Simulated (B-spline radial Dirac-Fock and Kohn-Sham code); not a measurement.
# Mt: K-LL lines in intermediate coupling

System: the Mt atom, configuration [Rn] 5f14 6d7 7s1 7p1 (an excited configuration).

The run's input, task.json:

```json
{"items": [{
  "Z": 109,
  "q": 0,
  "cfg": [[1, 0, 2], [2, 0, 2], [2, 1, 6], [3, 0, 2], [3, 1, 6], [3, 2, 10], [4, 0, 2], [4, 1, 6], [4, 2, 10], [4, 3, 14], [5, 0, 2], [5, 1, 6], [5, 2, 10], [5, 3, 14], [6, 0, 2], [6, 1, 6], [6, 2, 7], [7, 0, 1], [7, 1, 1]],
  "A": 277,
  "rrms": 6.0196,
  "do": ["binding", "quiet", "double"]
}]}
```

Command: `python xray_run.py task.json out`

Level of theory: Dirac-Fock ΔSCF + Breit + QED; a radial finite-basis atomic code. The two-hole levels come from diagonalising the Coulomb interaction among the jj configurations; intensities are independent-particle Coulomb rates. Kinetic energies are from the vacuum level. No correlation. Open outer shells are spectators and are not coupled to the holes. The rates lack the Breit term, which in heavy atoms raises K-L1L1 and K-L1L2. Labels follow the leading weight; the literature often keeps the label of the LS limit.

```
kinetic energy (eV)  J  leading jj holes (weight)  leading LS term (weight)  intensity (%)
           105290.9  0                L1L1 (1.00)                ¹S0 (1.00)           20.5
           106351.4  1                L1L2 (1.00)                ³P1 (0.66)           32.5
           106418.7  0                L1L2 (1.00)                ³P0 (1.00)            7.3
           107236.2  0                L2L2 (1.00)                ³P0 (0.66)            2.0
           115543.6  1                L1L3 (1.00)                ¹P1 (0.66)            7.7
           115683.4  2                L1L3 (1.00)                ³P2 (1.00)            3.1
           116601.4  2                L2L3 (1.00)                ¹D2 (0.67)           21.6
           116638.3  1                L2L3 (1.00)                ³P1 (1.00)            0.3
           125776.0  0                L3L3 (1.00)                ¹S0 (0.66)            0.3
           125856.6  2                L3L3 (1.00)                ³P2 (0.67)            4.7
```

The strongest line, by its leading LS label ³P1, lies at 106351.4 eV. The mean weight of the leading component is 1.00 in jj and 0.80 in LS coupling, so jj labels describe these levels better.

Values without a named source are computed, but for edge energies of neutral atoms, which are taken from tables.
